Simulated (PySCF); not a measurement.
Input for PySCF:
```python
from pyscf import gto, scf

mol = gto.M(
    atom='''
Cl    2.226117    0.553577    0.154628
C     0.969458   -0.619131   -0.062098
C    -0.269291   -0.357789    0.368194
Cl   -1.127012    1.492696   -0.337171
Cl   -1.425000   -1.611075    0.104396
H     1.339223   -1.536843   -0.508058
''',
    basis='sto-3g',
    charge=-1,
    spin=1,
    verbose=4,
)

mf = scf.UHF(mol)
mf.kernel()
```

Question: What does this run give for the number of basis functions, total energy, <S^2>, Mulliken (on the basis functions themselves) charges in atom order?

Answer: 
```json
{
 "number_of_basis_functions": "38",
 "total_energy": "-1438.9515 Eh",
 "<S^2>": "0.785",
 "Mulliken (on the basis functions themselves) charges in atom order": "Cl1 -0.23, C2 -0.12, C3 0.07, Cl4 -0.53, Cl5 -0.23, H6 0.04"
}
```

These values belong to the state on which the SCF converged, which isn't shown to be the lowest.
